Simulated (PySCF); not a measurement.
# Computed properties of Ga(H)(OH)2(OH2) (GaH5O3), SMILES O.[OH][GaH][OH] (of its parts, which are bonded in the computed structure), neutral, multiplicity 1

Ga(H)(OH)2(OH2) (GaH5O3), SMILES O.[GaH]([OH])[OH] (of its parts, which are bonded in the computed structure), neutral, multiplicity 1. Geometry: ωB97X-D3(BJ)/def2-SVP. Other conformers were not sampled. All values are computed for the isolated molecule unless a solvent is named; none is compared with measurement here.

**Structure.** The optimised structure has Cs symmetry. All 21 harmonic modes at ωB97X-D3(BJ)/def2-SVP (PySCF) are real, so it is a minimum.

**Vibrations.** The strongest infrared lines (harmonic, unscaled, degenerate partners summed) lie at 709 cm⁻¹ (463 km/mol, H 83 %, O 14 %), 605 cm⁻¹ (243 km/mol, H 90 %), 3796 cm⁻¹ (193 km/mol, H 93 %). The softest mode is at 74 cm⁻¹ and the zero-point energy is 37.4 kcal/mol.

**Electronic structure.** HF/def2-TZVP (PySCF) places the frontier levels at -11.94 and 3.10 eV, a gap of 15.04 eV, and gives a dipole moment of 1.12 D and a mean polarisability of 35.6 bohr³. PBE/def2-TZVP (PySCF) at the same geometry gives -6.50 and -0.62 eV, so its gap is 9.16 eV narrower. An orbital gap is neither the optical nor the fundamental gap.

**Excitations.** TDDFT-PBE0/def2-SVPD (PySCF) has S1 at 6.80 eV (182 nm, f = 0.012, weak); the most intense of the 10 singlets computed lies at 6.93 eV (f = 0.09). T1 (TDA) is at 6.44 eV. TDDFT-PBE/def2-SVPD (PySCF) puts S1 at 5.74 eV. No vertical singlet excitation falls in the visible range (under 3.1 eV).

**NMR.** GIAO shifts at PBE0/pcSseg-1 (PySCF) (non-relativistic, atoms alike by connectivity averaged): ¹H from 1.5 to 5.2 ppm against TMS.
